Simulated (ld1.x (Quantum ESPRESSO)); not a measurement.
# barium: RRKJ pseudisation with LDA (PZ), scalar-relativistic reference atom.

Ba, norm-conserving RRKJ (Kleinman–Bylander form), made with ld1.x (Quantum ESPRESSO) 7.5 (LDA (PZ), scalar-relativistic). Core [Xe], reference 5d0 6s2 6p0. Waves: 6p (bound, empty): rc 4.15 bohr; 5d (bound, empty): rc 4.20 bohr; 6s (bound): rc 3.65 bohr. Local part: the s channel. Core correction: none. rho0 = 0.02.

(1) Does this generation succeed?

## Answers

(1) No. ld1.x (Quantum ESPRESSO) 7.5 stopped with "compute_chi: n is too large": the Bessel-function wave could not be built (negative determinant in compute_phi), and the routine for χ then failed on it.

Cost: the calculation behind this lasted 0.13 s of wall time on one thread (processor not recorded).
